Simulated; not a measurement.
`O=CO[SiH2][SiH3]` + `N[SiH2]F` → `F[SiH2]N[SiH2][SiH3]` + `O=CO`  (ligand exchange at the Si–O bond)

Computed with an electronic-structure code on PBE0-D4/def2-TZVP structures; ΔE is electronic, products minus reactants. CCSD(T)/CBS is the MP2 limit (def2-TZVPP, def2-QZVPP) plus CCSD(T) − MP2 in def2-TZVPP, frozen cores. This one scheme is used for every species. DFT in def2-TZVPP. B3LYP here is the variant with VWN-RPA as its local correlation; programs differ in this. One conformer a species, not always the lowest.

```
          level  ΔE (kJ/mol)  difference from CCSD(T)/CBS
         PBE-D4         23.8                         -6.0
      r2SCAN-D4         29.1                         -0.7
        PBE0-D4         23.8                         -6.0
        ωB97M-V         30.1                          0.3
         B2PLYP         30.2                          0.4
            PBE         24.6                         -5.2
         r2SCAN         29.6                         -0.2
           PBE0         24.8                         -5.0
          B3LYP         29.8                          0.0
  HF/def2-TZVPP         32.4                          2.6
 MP2/def2-TZVPP         28.4                         -1.4
CCSD/def2-TZVPP         28.2                         -1.6
  HF/def2-QZVPP         32.8                          3.0
 MP2/def2-QZVPP         29.5                         -0.3
  MP2/CBS(def2)         30.0                          0.2
 CCSD/CBS(def2)         29.8                          0.0
    CCSD(T)/CBS         29.8                            0
```

Largest T1 diagnostic among the species: 0.016.

In def2-TZVPP, CCSD(T) changes the Hartree–Fock value by −4.2 kJ/mol (the triples alone add −0.0 kJ/mol) and MP2 changes it by −4.0 kJ/mol.

CCSD(T)/CBS has its own doubt, a few kJ/mol and more with outer-core shells, so smaller differences from it don't rank the levels.

Wall-clock times of runs on species here (5 to 13 atoms): PBE-D4/def2-TZVPP single point (4 runs), 1.4 to 2.9 s each on 2 to 4 threads; B97M-V/def2-TZVPP single point (3 runs), 3.7 to 11 s each on 2 to 4 threads; MP2/def2-QZVPP single point (3 runs), 8.5 to 31 s each on 2 to 4 threads; CCSD(T)/def2-QZVPP single point, 8 min on 2 threads. They ran on various AMD EPYC and Arm Neoverse processors (where recorded). Some hosts were shared with other jobs. The program was a development build.
